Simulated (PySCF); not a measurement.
## SMILES CN(C)p1cccc1F, C6H9FNP

Molfile (atoms numbered from 1):
```
C6H9FNP
     RDKit          3D

 18 18  0  0  0  0  0  0  0  0999 V2000
   -2.3794   -0.9837   -0.0405 C   0  0  0  0  0  0  0  0  0  0  0  0
   -1.1765   -0.2603    0.3266 N   0  0  0  0  0  0  0  0  0  0  0  0
   -1.1905    1.1247   -0.1008 C   0  0  0  0  0  0  0  0  0  0  0  0
    0.2844   -1.1261    0.2997 P   0  0  0  0  0  0  0  0  0  0  0  0
    1.2726   -0.5588   -1.1224 C   0  0  0  0  0  0  0  0  0  0  0  0
    2.3801    0.0900   -0.7264 C   0  0  0  0  0  0  0  0  0  0  0  0
    2.4499    0.3569    0.6917 C   0  0  0  0  0  0  0  0  0  0  0  0
    1.3587   -0.0769    1.3425 C   0  0  0  0  0  0  0  0  0  0  0  0
    1.1808    0.0330    2.6669 F   0  0  0  0  0  0  0  0  0  0  0  0
   -3.2325   -0.5418    0.4797 H   0  0  0  0  0  0  0  0  0  0  0  0
   -2.5801   -0.9536   -1.1177 H   0  0  0  0  0  0  0  0  0  0  0  0
   -2.2807   -2.0234    0.2682 H   0  0  0  0  0  0  0  0  0  0  0  0
   -1.2097    1.2324   -1.1917 H   0  0  0  0  0  0  0  0  0  0  0  0
   -2.0789    1.6088    0.3101 H   0  0  0  0  0  0  0  0  0  0  0  0
   -0.3055    1.6294    0.2849 H   0  0  0  0  0  0  0  0  0  0  0  0
    1.0672   -0.8593   -2.1366 H   0  0  0  0  0  0  0  0  0  0  0  0
    3.1617    0.4260   -1.3905 H   0  0  0  0  0  0  0  0  0  0  0  0
    3.2698    0.8890    1.1446 H   0  0  0  0  0  0  0  0  0  0  0  0
  1  2  1  0
  2  3  1  0
  2  4  1  0
  4  5  1  0
  5  6  2  0
  6  7  1  0
  7  8  2  0
  8  9  1  0
  8  4  1  0
  1 10  1  0
  1 11  1  0
  1 12  1  0
  3 13  1  0
  3 14  1  0
  3 15  1  0
  5 16  1  0
  6 17  1  0
  7 18  1  0
M  END
```

Computed, not measured: PySCF 2.14.0, GIAO HF/pcSseg-1 magnetisability, rotational g tensor and spin-rotation constants, non-relativistic, gas phase. Geometry: GFN2-xTB.

(1) Give the nuclear spin-rotation constants along the inertial axes (H = +C I·J) beside the isotropic shieldings.

Answers

(1) Rotational constants 2.1269, 1.1833, 0.9702 GHz. A star marks the isotopologue with that one atom substituted, in its own axes.
```csv
atom,isotope,Caa (kHz),Cbb (kHz),Ccc (kHz),mean (kHz),σ (ppm)
N2,14N,0.087,0.038,0.009,0.045,262.8
P4,31P,3.324,1.997,1.350,2.224,332.9
F9,19F,2.235,1.204,0.018,1.152,350.2
H10,1H,-0.119,-0.053,-0.070,-0.081,29.3
H11,1H,-0.183,0.009,-0.100,-0.091,29.7
H12,1H,-0.205,-0.131,0.034,-0.101,29.1
H13,1H,-0.210,0.019,-0.099,-0.097,29.9
H14,1H,-0.083,-0.077,-0.078,-0.079,29.9
H15,1H,0.035,-0.132,-0.083,-0.060,29.6
H16,1H,-0.148,0.084,-0.124,-0.063,26.2
H17,1H,-0.091,0.032,-0.092,-0.051,25.3
H18,1H,0.106,-0.098,-0.086,-0.026,25.8
C1,13C*,0.295,0.226,0.164,0.228,151.1
C5,13C*,0.655,0.572,0.114,0.447,62.6
C6,13C*,0.602,0.613,0.163,0.459,48.4
C7,13C*,0.603,0.478,0.167,0.416,72.7
C8,13C*,0.774,0.643,0.246,0.554,6.4
```
For the geometry as given, no vibrational averaging.

The PySCF run behind this (18 atoms in its input) took 59 s on one thread of Arm Neoverse N1, with a peak memory of 0.92 GiB. The host was shared, so the time is rough.
